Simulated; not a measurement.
All-electron atom: neutral terbium in [Kr] 4d10 4f9 5s2 5p5 6s2 7s1 (not the ground configuration). Method: Dirac Kohn-Sham, PW91, spin-unpolarised, spherical densities, point nucleus; open shells are shared between the two j in proportion to 2j + 1; computed with a radial shooting solver on a logarithmic mesh with Libxc functionals.

Normalised radial functions P(r) = r R(r) (large component), r in bohr:

r,5p1/2,4f5/2,6s1/2
0.002955,0.0119,0.0000,0.0348
0.003496,0.0148,0.0000,0.0387
0.004135,0.0186,0.0000,0.0427
0.004853,0.0230,0.0000,0.0464
0.00574,0.0290,0.0000,0.0501
0.006791,0.0364,0.0000,0.0532
0.008033,0.0458,0.0000,0.0554
0.009502,0.0574,0.0000,0.0561
0.01124,0.0716,0.0001,0.0550
0.0133,0.0886,0.0001,0.0513
0.01573,0.1086,0.0002,0.0444
0.01861,0.1313,0.0003,0.0337
0.02201,0.1559,0.0006,0.0190
0.02604,0.1810,0.0012,0.0003
0.0308,0.2039,0.0021,-0.0216
0.03644,0.2207,0.0037,-0.0449
0.0431,0.2264,0.0064,-0.0668
0.05099,0.2147,0.0111,-0.0831
0.06031,0.1797,0.0190,-0.0892
0.07135,0.1170,0.0317,-0.0804
0.0844,0.0267,0.0517,-0.0539
0.09984,-0.0838,0.0825,-0.0107
0.1181,-0.1976,0.1278,0.0428
0.1397,-0.2888,0.1921,0.0939
0.1639,-0.3260,0.2743,0.1248
0.1939,-0.2868,0.3840,0.1230
0.2294,-0.1574,0.5157,0.0777
0.2714,0.0444,0.6620,-0.0046
0.321,0.2675,0.8096,-0.0999
0.3798,0.4386,0.9407,-0.1714
0.4492,0.4859,1.0359,-0.1841
0.5314,0.3701,1.0790,-0.1211
0.6286,0.1054,1.0641,0.0043
0.7436,-0.2432,0.9967,0.1512
0.8797,-0.5852,0.8901,0.2666
1.041,-0.8377,0.7605,0.3051
1.231,-0.9507,0.6226,0.2442
1.456,-0.9176,0.4879,0.0915
1.723,-0.7718,0.3651,-0.1180
2.038,-0.5701,0.2599,-0.3337
2.41,-0.3697,0.1755,-0.5066
2.851,-0.2095,0.1121,-0.6033
3.373,-0.1025,0.0672,-0.6098
3.99,-0.0423,0.0371,-0.5326
4.72,-0.0142,0.0184,-0.4020
5.539,-0.0041,0.0084,-0.2687
6.552,-0.0008,0.0032,-0.1540
7.751,-0.0001,0.0011,-0.0773
9.169,0.0000,0.0003,-0.0329
10.85,0.0000,0.0001,-0.0114
12.83,0.0000,0.0000,-0.0030
15.18,0.0000,0.0000,-0.0006
17.95,0.0000,0.0000,-0.0001
21.24,0.0000,0.0000,0.0000
25.12,0.0000,0.0000,0.0000
29.72,0.0000,0.0000,0.0000

5p1/2: eigenvalue -35.652 eV, 3 radial nodes at r = 0.0881, 0.262, 0.663 bohr, <r> = 1.47 bohr, 90 % of the charge inside 2.16 bohr. 4f5/2: eigenvalue -11.623 eV, 0 radial nodes, <r> = 0.868 bohr, 90 % of the charge inside 1.51 bohr. 6s1/2: eigenvalue -7.249 eV, 5 radial nodes at r = 0.0261, 0.103, 0.269, 0.625, 1.57 bohr, <r> = 3.55 bohr, 90 % of the charge inside 5.14 bohr.

Timing: the calculation behind this took 0.19 s on one thread of Arm Neoverse V2. The host was shared, so the time is rough.
